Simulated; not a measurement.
Results of a calculation; reference values are marked as such.
Species: the rutherfordium ion Rf3+. Configuration: [Rn] 5f14 7s1 (the NIST ground configuration). Level of theory: scalar-relativistic Kohn-Sham, LB94 model potential, spin-polarised, spherical densities, finite nucleus; open shells are filled with parallel spins first (spin-orbit coupling, left out, can overturn this in heavy ions); Fermi nuclear charge, rms radius 5.95 fm (estimated from 0.836 A^(1/3) + 0.57 fm) (a radial shooting solver on a logarithmic mesh with Libxc functionals).

Radial electron density D(r) = 4 pi r^2 rho(r):

| r (bohr) | D(r) (e/bohr) | spin D(r) |
|---|---|---|
| 0.0007684 | 32.31 | 0.00153 |
| 0.0008945 | 38.47 | 0.00181 |
| 0.00105 | 45.98 | 0.00214 |
| 0.001222 | 54.14 | 0.00248 |
| 0.001423 | 63.33 | 0.00286 |
| 0.001656 | 73.53 | 0.00326 |
| 0.001944 | 85.26 | 0.00368 |
| 0.002263 | 97.12 | 0.00407 |
| 0.002634 | 109.4 | 0.00441 |
| 0.003091 | 122.2 | 0.00468 |
| 0.003599 | 133.7 | 0.00481 |
| 0.004189 | 143.8 | 0.00476 |
| 0.004916 | 152.0 | 0.00448 |
| 0.005723 | 156.7 | 0.00397 |
| 0.006663 | 157.9 | 0.00324 |
| 0.007757 | 155.5 | 0.00237 |
| 0.009103 | 149.9 | 0.00148 |
| 0.0106 | 143.1 | 0.000899 |
| 0.01234 | 137.3 | 0.000898 |
| 0.01448 | 135.5 | 0.00184 |
| 0.01685 | 140.4 | 0.00379 |
| 0.01962 | 153.0 | 0.00657 |
| 0.02302 | 173.0 | 0.00966 |
| 0.0268 | 193.5 | 0.0116 |
| 0.0312 | 208.7 | 0.0113 |
| 0.03633 | 212.5 | 0.00825 |
| 0.04263 | 202.1 | 0.00335 |
| 0.04963 | 184.4 | 0.000233 |
| 0.05777 | 170.4 | 0.00223 |
| 0.0678 | 171.3 | 0.0110 |
| 0.07893 | 187.5 | 0.0210 |
| 0.09189 | 205.6 | 0.0247 |
| 0.1078 | 206.9 | 0.0172 |
| 0.1255 | 184.5 | 0.00762 |
| 0.1461 | 153.6 | 0.0116 |
| 0.1701 | 137.8 | 0.0333 |
| 0.1996 | 145.9 | 0.0521 |
| 0.2324 | 158.2 | 0.0402 |
| 0.2706 | 149.9 | 0.0104 |
| 0.3175 | 115.6 | 0.00890 |
| 0.3696 | 80.07 | 0.0519 |
| 0.4303 | 61.49 | 0.0873 |
| 0.505 | 59.08 | 0.0660 |
| 0.5879 | 58.95 | 0.0330 |
| 0.6844 | 52.53 | 0.0678 |
| 0.7968 | 41.78 | 0.162 |
| 0.935 | 30.92 | 0.213 |
| 1.089 | 22.82 | 0.148 |
| 1.267 | 16.24 | 0.0439 |
| 1.487 | 10.42 | 0.0398 |
| 1.731 | 6.122 | 0.192 |
| 2.015 | 3.257 | 0.406 |
| 2.365 | 1.588 | 0.532 |
| 2.753 | 0.8036 | 0.482 |
| 3.205 | 0.3971 | 0.323 |
| 3.731 | 0.1726 | 0.160 |
| 4.379 | 0.05535 | 0.0541 |
| 5.098 | 0.01345 | 0.0134 |
| 5.935 | 0.002207 | 0.00220 |
| 6.964 | 0.0002013 | 0.000201 |

D(r) has 5 maxima, at r = 0.00650, 0.0352, 0.100, 0.240, 0.547 bohr, and minima at 0.0140, 0.0621, 0.173, 0.481 bohr, inside which lie 1.80, 10.64, 30.26, 63.53 electrons.

The run behind this took 16 s of wall time on one thread (processor not recorded).
